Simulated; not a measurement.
Consider the redistribution: `CBNC[SiH3]` + `O[SiH2][SiH2]F` → `CB[SiH2]O` + `F[SiH2]NC[SiH3]`.

Calculated with an electronic-structure code (gas phase, PBE0-D4/def2-TZVP geometries, no zero-point term in ΔE). CCSD(T)/CBS adds triple-zeta CCSD(T) − MP2 to the extrapolated MP2 energy (def2 sets, frozen cores). This one scheme is used for every species. Functionals use def2-TZVPP. B3LYP here is the variant with VWN-RPA as its local correlation; programs differ in this. One conformer a species, not always the lowest.

`CBNC[SiH3]`:

Z-matrix (Å, degrees):
```
C
B 1 1.568
H 1 1.095 2 110.5
H 1 1.096 2 110.4 3 -116.4
H 1 1.094 2 114.3 3 121.9
N 2 1.391 1 121.7 3 -122.0
H 2 1.203 1 121.4 3 57.9
C 6 1.451 2 127.1 1 -178.3
H 6 1.010 2 119.0 1 -0.9
Si 8 1.890 6 112.0 2 114.0
H 8 1.093 6 108.3 2 -6.1
H 8 1.097 6 111.1 2 -122.7
H 10 1.486 8 110.0 6 -63.7
H 10 1.489 8 109.1 6 55.3
H 10 1.489 8 110.7 6 175.0
```

`O[SiH2][SiH2]F`:

```xyz
9

O     1.815   -0.647   -0.124
Si    0.583    0.323   -0.647
Si   -1.218   -0.171    0.776
F    -2.468    0.745    0.343
H     2.655   -0.601   -0.582
H     0.230    0.045   -2.069
H     0.947    1.767   -0.563
H    -0.904    0.132    2.197
H    -1.639   -1.592    0.668
```

`CB[SiH2]O`:

Z-matrix (Å, degrees):
```
C
B 1 1.552
H 1 1.092 2 116.0
H 1 1.105 2 103.8 3 -116.7
H 1 1.093 2 114.3 3 129.6
Si 2 2.014 1 125.0 3 20.2
H 2 1.203 1 118.3 3 -163.6
O 6 1.660 2 115.5 1 -7.6
H 6 1.498 2 108.2 1 116.8
H 6 1.489 2 110.2 1 -126.1
H 8 0.957 6 117.3 2 58.9
```

`F[SiH2]NC[SiH3]`:

Cartesian coordinates in Å:
```
F 1.498 -1.432 1.798
Si 0.093 -1.532 1.029
N -0.761 -0.071 0.920
C -0.465 1.082 0.086
Si 0.470 0.755 -1.524
H 0.428 -2.002 -0.334
H -0.746 -2.471 1.806
H -1.381 0.148 1.685
H 0.111 1.846 0.629
H -1.400 1.569 -0.219
H -0.277 -0.173 -2.411
H 0.603 2.076 -2.194
H 1.827 0.205 -1.271
```

Is it downhill or uphill in electronic energy at CCSD(T)/CBS, and by how much? (Best estimate.)

The calculation gave: Uphill: ΔE = +89.9 kJ/mol.

What do these levels give: B3LYP-D4, ωB97X-V, ωB97M-V, B2PLYP, PBE, PBE0, MP2/def2-TZVPP, SCS-MP2/def2-TZVPP, CCSD/def2-TZVPP, MP2/def2-QZVPP, SCS-MP2/def2-QZVPP, CCSD/CBS(def2)? (An estimate is asked.)

The calculation gave: B3LYP-D4 93.6, ωB97X-V 89.7, ωB97M-V 87.6, B2PLYP 95.2, PBE 102.8, PBE0 98.7, MP2/def2-TZVPP 90.4, SCS-MP2/def2-TZVPP 89.8, CCSD/def2-TZVPP 90.0, MP2/def2-QZVPP 89.3, SCS-MP2/def2-QZVPP 88.8, CCSD/CBS(def2) 88.5 kJ/mol.

Largest T1 diagnostic among the species: 0.012.

The D4 term adds −5.3 kJ/mol with B3LYP and −2.8 kJ/mol with PBE0; it sums over pairs of atoms, weighted by their polarisabilities, and B3LYP, whose exchange is more repulsive, gets the larger term. From PBE to PBE0 (25 % exact exchange), in def2-TZVPP and without D4, ΔE moves by −4.0 kJ/mol.

Wall times of runs on species here (9 to 15 atoms): PBE0-D4/def2-TZVPP single point (4 runs), 2.2 to 3.1 s each on 2 to 4 threads; wB97X-V/def2-TZVPP single point (4 runs), 4.9 to 9.5 s each on 2 to 4 threads; B97M-V/def2-TZVPP single point, 11 s on 2 threads; PBE0-D4/def2-TZVP relaxation (4 runs), 19 to 37 s each on 2 to 4 threads; CCSD(T)/def2-QZVPP single point, 28 s on one NVIDIA H100 GPU, with 2 threads; PBE0-D4/def2-TZVP vibrational analysis, 2.7 min on 2 threads. They ran on various AMD EPYC, Arm Neoverse and Intel Xeon processors. The hosts and some GPUs were shared, and the program was a development build.
